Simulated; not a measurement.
The numbers below are computed, except where a source is named.
Species: Pr4+. Configuration: [Xe] 4f1. Code: a radial shooting solver on a logarithmic mesh with Libxc functionals. Model: Dirac Kohn-Sham, PBE, spin-unpolarised, spherical densities, finite nucleus; open shells fill j = l - 1/2 first; Fermi nuclear charge, rms radius 4.8919 fm.

Normalised radial functions P(r) = r R(r) (large component), r in bohr:

```
   r/bohr * 4d3/2, o 5s1/2, + 5d3/2 (the largest magnitude, 1.31, reaches the edge; | marks zero, & curves that meet)
 0.002652                             & o
 0.003062                             & o
 0.003536                             & o
 0.004084                             & o
 0.004717                             & o
 0.005447                             &  o
 0.006241                             &  o
 0.007208                             &  o
 0.008324                             &  o
 0.009613                             &  o
   0.0111                             &  o
  0.01272                             &  o
  0.01469                             &  o
  0.01696                             &  o
  0.01959                             & o
  0.02263                             +*o
  0.02592                             +&
  0.02994                             &*
  0.03457                            o|+*
  0.03993                           o |+*
  0.04611                         o   |+ *
  0.05283                         o   |+  *
  0.06102                        o    | +   *
  0.07047                        o    | +    *
  0.08138                        o    |  +     *
  0.09398                          o  |   +      *
   0.1085                            o|   +        *
   0.1244                             |o   +        *
   0.1436                             |   o+         *
   0.1659                             |    +o        *
   0.1915                             |    +  o     *
   0.2212                             |  +   o   *
   0.2534                             | +  o *
   0.2927                             +*o
    0.338                       *  &  |
   0.3904               *     o  +    |
   0.4508         *        o   +      |
   0.5165    *             o  +       |
   0.5965  *                  &       |
   0.6889  *                    +  o  |
   0.7956     *                    +  |   o
   0.9189         *                   | +         o
    1.053              *              |     +          o
    1.216                   *         |         +         o
    1.404                       *     |             +     o
    1.622                          *  |               + o
    1.873                           * |             o +
    2.163                            *|        o     +
    2.478                             *     o      +
    2.862                             *  o      +
    3.305                             *o     +
    3.817                             *o  +
    4.408                             & +
     5.05                             &+
    5.832                             &
    6.735                             &
```

4d3/2: eigenvalue -163.00 eV, 1 radial node at r = 0.298 bohr, <r> = 0.711 bohr, 90 % of the charge inside 1.07 bohr. 5s1/2: eigenvalue -80.879 eV, 4 radial nodes at r = 0.0296, 0.117, 0.308, 0.731 bohr, <r> = 1.43 bohr, 90 % of the charge inside 2.03 bohr. 5d3/2 (empty): eigenvalue -36.071 eV, 2 radial nodes at r = 0.287, 0.870 bohr, <r> = 2.07 bohr, 90 % of the charge inside 3.04 bohr.

The calculation behind this took 0.14 s (wall time) on one thread (processor not recorded).
